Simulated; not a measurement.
The numbers below are computed, except where a source is named.
Neutral cerium, configuration [Kr] 4d10 4f1 5s2 5p5.5 5d1 6s2 7s0.5 (fractional occupations, a model configuration). Level of theory: Dirac Kohn-Sham, BLYP, spin-unpolarised, spherical densities, point nucleus; open shells fill j = l - 1/2 first (a radial shooting solver on a logarithmic mesh with Libxc functionals).

Radial electron density D(r) = 4 pi r^2 rho(r):

```
   r/bohr * D(r) (the largest magnitude, 98.4, reaches the edge; | marks zero)
 0.001438 |  *
 0.002029 |    *
 0.002839 |       *
 0.003973 |             *
 0.005604 |                    *
 0.007842 |                             *
  0.01097 |                                     *
  0.01548 |                                          *
  0.02166 |                                         *
  0.03031 |                                     *
  0.04276 |                                        *
  0.05983 |                                                   *
  0.08372 |                                                      *
   0.1181 |                                           *
   0.1653 |                                          *
   0.2313 |                                              *
   0.3262 |                          *
   0.4565 |                 *
   0.6388 |                   *
    0.901 |          *
    1.261 |    *
    1.764 |  *
    2.469 |*
    3.483 |*
    4.873 *
    6.819 *
    9.619 *
    13.46 *
    18.84 *
    26.57 *
```

D(r) has 4 maxima, at r = 0.0172, 0.0761, 0.213, 0.594 bohr, and minima at 0.0334, 0.141, 0.435 bohr, inside which lie 2.02, 11.19, 29.02 electrons.

The run behind this took 0.28 s on one thread of Arm Neoverse N1. The host was shared with other jobs, which can slow a run.
